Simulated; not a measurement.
Reactions of `CNBBr`.

Computed with an electronic-structure code on PBE0-D4/def2-TZVP structures; ΔE is electronic, products minus reactants. CBS: MP2 limit from def2 TZ/QZ plus the TZ coupled-cluster correction, frozen cores. This one scheme is used for every species, atoms too. Open shells (•) are unrestricted, without spin–orbit coupling. Spin–orbit coupling would lower the free atoms: a little for B, C; clearly for Br. For Br outer-core shells are correlated without core-valence functions, so the limit isn't a true one: a few kJ/mol of doubt a bond, and 10 to 20 or more in all where bonds break to atoms. Scalar relativity is left out up to krypton. One conformer a species, not always the lowest.

Problem. Order these by ΔE at CCSD(T)/CBS, lowest first. (Estimate.)
A. `CNBBr` + `C[CH]1[AlH][SiH2]1` → `C[C@H]1[AlH][Si@@H]1C` + `NBBr`
B. `CNBBr` + CH₃OH → `COBBr` + CH₃NH₂
C. `CNBBr` + H–F → `FBBr` + CH₃NH₂
D. `CNBBr` + H₂O → `CNBO` + HBr
E. `CNBBr` → `[BH]Br`• + `C[NH]`•
F. `CNBBr` + HCl → `ClBBr` + CH₃NH₂
G. `CNBBr` + H₂ → `BBr` + CH₃NH₂
H. `CNBBr` → B• + Br• + C• + 5 H• + N•

Solution. A (-16.6 kcal/mol), D (-5.4 kcal/mol), B (+1.3 kcal/mol), C (+3.4 kcal/mol), F (+15.3 kcal/mol), G (+31.8 kcal/mol), E (+140.4 kcal/mol), H (+788.8 kcal/mol).

Largest T1 diagnostic: 0.014, for B•.

Wall-clock times of runs on species here (2 to 14 atoms): PBE0-D4/def2-TZVP relaxation (18 runs), 0.15 to 28 s each; PBE0-D4/def2-TZVP vibrational analysis (17 runs), 0.15 s to 3.7 min each. They ran on 2 to 4 threads of various AMD EPYC and Arm Neoverse processors (where recorded). Some hosts were shared, and the program was a development build.
